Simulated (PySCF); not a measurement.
Isomers of C2H6OSSi, mass 105.991 u with the commonest isotopes. Level of theory: PySCF, PBE0-D3(BJ)/def2-SVP geometry optimisation, gas phase. One conformer each, none proved a minimum here; rigid rotors.

Task: Order these by rotational constant A, largest first.
A. `[CH3:1][C:2](=[S:3])[O:4][SiH3:5]` with C1–C2–O4–Si5 -179°
B. `[CH3:1][C:2](=[S:3])[SiH2:4][OH:5]` with C1–C2–Si4–O5 177°, C2–Si4–O5–H 3°
C. `[CH3:1][C:2](=[O:3])[S:4][SiH3:5]` with C1–C2–S4–Si5 -179°
D. `[SiH3:1][O:2][C@H:3]1[CH2:4][S:5]1` with Si1–O2–C3–C4 -143°

Result: D (7476 MHz), C (6249 MHz), A (4812 MHz), B (4231 MHz).

Task: Order these by dipole moment, largest first.
A. `[CH3:1][C:2](=[S:3])[SiH2:4][OH:5]` with C1–C2–Si4–O5 177°, C2–Si4–O5–H 3°
B. `[CH3:1][C:2](=[O:3])[S:4][SiH3:5]` with C1–C2–S4–Si5 -179°
C. `[CH3:1][C:2](=[S:3])[O:4][SiH3:5]` with C1–C2–O4–Si5 -179°
D. `[SiH3:1][O:2][C@H:3]1[CH2:4][S:5]1` with Si1–O2–C3–C4 -143°

Result: A (2.44 D), C (1.66 D), B (1.37 D), D (1.22 D).

Task: Order these by rotational constant B, smallest first.
A. `[SiH3:1][O:2][C@H:3]1[CH2:4][S:5]1` with Si1–O2–C3–C4 -143°
B. `[CH3:1][C:2](=[O:3])[S:4][SiH3:5]` with C1–C2–S4–Si5 -179°
C. `[CH3:1][C:2](=[S:3])[O:4][SiH3:5]` with C1–C2–O4–Si5 -179°
D. `[CH3:1][C:2](=[S:3])[SiH2:4][OH:5]` with C1–C2–Si4–O5 177°, C2–Si4–O5–H 3°

Result: A (1853 MHz), B (2100 MHz), C (2373 MHz), D (2481 MHz).

| SMILES | point group | Ia (u·Å²) | Ib (u·Å²) | Ic (u·Å²) | κ | μa (D) | μb (D) | μc (D) |
| --- | --- | --- | --- | --- | --- | --- | --- | --- |
| [SiH3]O[C@H]1CS1 | C1 | 67.60 | 272.71 | 318.26 | -0.91 | 0.42 | 0.97 | 0.63 |
| CC(=S)[SiH2]O | near Cs | 119.44 | 203.67 | 313.96 | -0.33 | 1.47 | 1.95 | 0.03 |
| CC(=O)S[SiH3] | Cs | 80.88 | 240.71 | 312.29 | -0.79 | 0.99 | 0.94 | 0.02 |
| CC(=S)O[SiH3] | near Cs | 105.02 | 212.97 | 308.63 | -0.54 | 0.24 | 1.65 | 0.04 |

Timing: 4 timed runs behind this (PBE0-D3(BJ)/def2-SVP geometry optimisation; inputs of 11 atoms) needed 20 to 67 s of wall time each, on one thread of Arm Neoverse N1 or Arm Neoverse V2 (where recorded). Some hosts were shared with other jobs.
